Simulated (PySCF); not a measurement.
H4Cl2Ga2, singlet, geometry from GFN2-xTB (such geometries of metal compounds can be far from the true shape). Base run: B3LYP/STO-3G (PySCF).

Geometry (Å):
```xyz
8

Ga     1.6282    -0.0004    -0.0062
Ga    -1.6282     0.0004     0.0062
Cl     0.0003     1.6011    -0.0076
H      2.3659     0.0060     1.3557
H      2.3556    -0.0070    -1.3737
Cl    -0.0003    -1.6011     0.0076
H     -2.3556     0.0070     1.3737
H     -2.3659    -0.0060    -1.3557
```
Charge 0, spin multiplicity 1.
All else is at PySCF's defaults.
Base energy -4717.30279 Eh.

Variants of this job, named by their change:

```tsv
change	ΔE vs base (eV)	<S^2>	SCF cycles	outcome
base	0.00	0.000	11	converged
charge = -1; multiplicity = 2; reference = restricted open-shell	3.93	0.750	14	converged
reference = unrestricted	0.00	0.000	18	converged
charge = 1; multiplicity = 2	4.76	0.754	12	converged
charge = 1; multiplicity = 4	8.10	3.755	14	converged
charge = -1; multiplicity = 2	3.82	0.834	18	converged
charge = 1; multiplicity = 4; reference = restricted open-shell	-	-	19	not converged
charge = 0; multiplicity = 3	1.87	2.007	12	converged
charge = 2; multiplicity = 1	19.81	0.000	10	converged
charge = 0; multiplicity = 3; reference = restricted open-shell	-	-	11	not converged
charge = 0; multiplicity = 5	5.62	6.007	14	converged
```

Open shells are given as the SCF converged; they aren't shown to be the lowest states, and a large step between rows can be another state.

All states are at the same geometry, so the differences are vertical. Another spin state of an ion may lie lower. Anions depend strongly on diffuse functions, and one that lies above the neutral species isn't bound at this level. A row whose <S^2> is well above S(S+1) is a mixture of spin states.
